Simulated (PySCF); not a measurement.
Labels have come off several samples. The candidates:

A. SMILES C#C[Si@@H]1CCC=C(C#N)C1
B. `N#CC1(/C=C\[SiH3])C=CC=C1`
C. SMILES C#C/C(=C\C#N)C(=C)C[SiH3]

Spectrum 1. ¹H NMR (300 MHz, computed): δ 6.04 (s, 1H), 5.85 (br s, 1H), 5.46 (br s, 1H), 4.07 (t, 3H), 3.58 (s, 1H), 2.16 (q, 2H). ¹³C{¹H} NMR (computed): δ 150.7 (C), 149.6 (C), 122.6 (C), 120.0 (CH2), 110.6 (CH), 105.2 (CH), 85.2 (C), 20.9 (CH2).

Spectrum 2. ¹H NMR (300 MHz, computed): δ 7.15 (m, 1H), 4.49 (m, 1H), 2.73 (m, 1H), 2.19 (m, 1H), 2.11 (m, 1H), 1.98 (d, 1H), 1.70 (m, 1H), 1.16 (m, 1H), 0.77 (m, 1H). ¹³C{¹H} NMR (computed): δ 159.0 (CH), 125.1 (C), 118.6 (C), 105.0 (CH), 88.3 (C), 26.5 (CH2), 17.7 (CH2), 11.6 (CH2).

Spectrum 3. ¹H NMR (300 MHz, computed): δ 7.05 (d, 1H), 6.93 (m, 2H), 6.68 (d, 2H), 6.13 (m, 1H), 3.82 (d, 3H). ¹³C{¹H} NMR (computed): δ 151.6 (CH), 148.4 (CH), 145.0 (CH), 132.0 (CH), 121.9 (C), 56.4 (C).

All values are calculated (PySCF 2.14): structure optimised with GFN2-xTB, shieldings: GIAO PBE0/pcSseg-1. Rapidly exchanging positions averaged, single conformer, gas phase, non-relativistic Hamiltonian.

References, each an isolated molecule treated in the same way: TMS for ¹H (σref 31.72) and ¹³C (σref 186.93). Where no couplings were computed, multiplicities follow the n + 1 count of equivalent neighbours, and m marks all less simple cases (inequivalent or close neighbours, rings, F or P nearby). Shifts are as computed. Against solution values, carbons near 30 ppm lie about +3 ppm off and those near 130 ppm about +5 ppm. Of 1309 compounds with measured shifts, 239 miss one by over three times the rms of a fit or turn the order of signals round; such compounds aren't used in these exercises.

Which spectrum belongs to which compound?

Answers

1–C, 2–A, 3–B.

- Spectrum 1 (C): 8 ¹³C signals; δC 150.7 is a fully substituted alkene carbon; δC 149.6 is a fully substituted alkene carbon.
- Spectrum 2 (A): 8 ¹³C signals; δC 159.0 is an alkene CH; δC 125.1 is a nitrile carbon.
- Spectrum 3 (B): 6 ¹³C signals; δC 151.6 is an alkene CH; δC 148.4 is an alkene CH.

Cost: 3 timed runs behind this (PBE0/pcSseg-1 NMR shielding; inputs of 19 atoms) took 90 s to 1.9 min of wall time each, on one thread of Arm Neoverse N1. The hosts were shared with other jobs, which can slow a run.
